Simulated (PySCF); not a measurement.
An unknown gives this computed stick spectrum. The calculation used PySCF, TDDFT CAM-B3LYP/def2-SVPD, vertical, gas phase, core orbitals frozen in the response. Geometries: GFN2-xTB, one conformer each.

```
state  λ (nm)       f
   S1   282.1  0.0002
   S2   176.6  0.0014
   S3   173.1  0.0081
   S4   169.6   0.038
   S5   154.5   0.048
   S6   153.8   0.040
   S7   151.1  0.0053
   S8   150.3  0.0099
```

Triplets computed (Tamm–Dancoff): 3.80, 6.12, 6.99 eV.

Orbital energies (eV): HOMO-3 -11.26, HOMO-2 -10.60, HOMO-1 -9.10, HOMO -8.83, LUMO 0.54, LUMO+1 1.30, LUMO+2 1.69.

**Question.** Which structure fits? All have the formula C5H10O2.
A. `C1C(C1)OCOC`
B. `COCCCC=O`
C. `C(C(C)C)(OC)=O`

**Answer.** B. Its S1, at 4.39 eV, is the lowest among the candidates; the nearest of the others has S1 at 5.98 eV. S1 is HOMO→LUMO (58%), HOMO-1→LUMO (40%). Löwdin shares by element: HOMO oxygen 57%, carbon 15% or more (atoms not listed hold the other 28%); LUMO carbon 50% or more, oxygen 35% or more, hydrogen 7% or more. At the same level the other candidates give, for their lowest levels:
- `COC(=O)C(C)C`: 207 nm (f 0.002); 159 nm (f 0.010); 150 nm (f 0.106); 147 nm (f 0.018); 142 nm (f 0.011); T1 5.47 eV; HOMO -9.46, LUMO 1.19 eV
- `COCOC1CC1`: 163 nm (f 0.010); 160 nm (f 0.006); 156 nm (f 0.010); 152 nm (f 0.018); 150 nm (f 0.024); T1 7.47 eV; HOMO -8.97, LUMO 1.44 eV

Conformer computed: `[CH3:1][O:2][CH2:3][CH2:4][CH2:5][CH:6]=[O:7]`: C1–O2–C3–C4 178°, O2–C3–C4–C5 -61°, C3–C4–C5–C6 -73°, C4–C5–C6–O7 -3°.

Timing: 3 timed runs behind this (TDDFT CAM-B3LYP/def2-SVPD; inputs of 17 atoms) needed 59 to 88 s of wall time each, on one thread of Intel Xeon Platinum 8259CL (where recorded). Some hosts were shared, so the times are rough.
